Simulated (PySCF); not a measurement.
**[Ra(O2)2]2−: one run**

[Ra(O2)2]2− (singlet). PySCF 2.14.0, RKS TPSS, Ra cc-pVDZ-X2C, O x2c-SVPall; spin-free X2C-1e, Gaussian nucleus; density fitting; C-PCM eps 78.36 (cavity of 1.2 × van der Waals radii, 2.4 Å on f atoms and on d metals without a tabulated radius); no spin-orbit coupling. Purpose: basis and core treatment x2c-SVP.

```python
mol = gto.M(atom='''
Ra     0.00000    -0.00000     0.00000
O      0.54564     0.54564     2.45527
O     -0.54564    -0.54564     2.45527
O      0.54564    -0.54564    -2.45527
O     -0.54564     0.54564    -2.45527''',
    basis={'Ra': 'cc-pVDZ-X2C', 'O': 'x2c-SVPall'},
    nucmod='G',
    charge=-2, spin=0)
mf = dft.RKS(mol, xc='TPSS')
mf.grids.atom_grid = (99, 590)
mf = mf.density_fit()  # fitting sets: Ra AutoAux, O AutoAux
mf = mf.sfx2c1e()
mf = mf.PCM(); mf.with_solvent.method = 'C-PCM'  # radii 1.2 x van der Waals (1.2 x 2.0 A for f atoms and untabulated d metals)
mf.with_solvent.eps = 78.36
mf.conv_tol = 1e-08; mf.max_cycle = 55
mf.kernel(dm0)  # dm0: free metal ions and neutral atoms
mf.nuc_grad_method().kernel()
```

Run from Python with OMP_NUM_THREADS=2; the lines above give its settings. Where DIIS fails, smearing, a level shift and second-order steps follow.
It took 29 s on 2 threads of Intel(R) Xeon(R) 6975P-C (Granite Rapids) (shared host).

(1) Where do the frontier levels lie, over both spins?

(2) What are the Mulliken charges and spins?

(3) What forces act on the atoms (eV/Å)?

## Answers

(1) HOMO -1.32 eV, LUMO -0.64 eV. The gap is small, and the closed shell wasn't tested for a lower spin-broken solution.

(2) 
```
atom  charge (e)  spin (e)
 Ra1       0.363     0.000
  O2      -0.591     0.000
  O3      -0.591     0.000
  O4      -0.591     0.000
  O5      -0.591     0.000
```

(3) 
```
Ra   0.00  0.00  0.00
O    0.01  0.01  0.16
O   -0.01 -0.01  0.16
O    0.01 -0.01 -0.16
O   -0.01  0.01 -0.16
```
Forces carry noise of the integration grid, about 0.01 to 0.03 eV/Å.
